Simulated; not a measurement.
Correlation energies from several functionals, in hartree. Species: He [He]; Mn+ [Ar] 3d5 4s1; Be2+ [He]. Calculated with a radial shooting solver on a logarithmic mesh with Libxc functionals: non-relativistic Kohn-Sham, exchange-only B88, spin-polarised, spherical densities, point nucleus. Every spin shell is full or empty, so the densities are truly spherical. Functionals are evaluated on that one density, not self-consistently.

functional,He,Mn+,Be2+
PW92,-0.11165,-1.9959,-0.15010
PZ,-0.11147,-1.9844,-0.14937
Wigner,-0.095502,-1.1255,-0.10422
P86,-0.042806,-1.1476,-0.048034
AM05,-0.097083,-1.8312,-0.13078
revTPSS,-0.045296,-1.0316,-0.049111
SCAN,-0.037673,-1.0179,-0.041504
Tao-Mo,-0.028485,-0.95343,-0.031624

Cost: 3 timed runs behind this needed 0.07 to 0.18 s of wall time each, on one thread (processor not recorded).
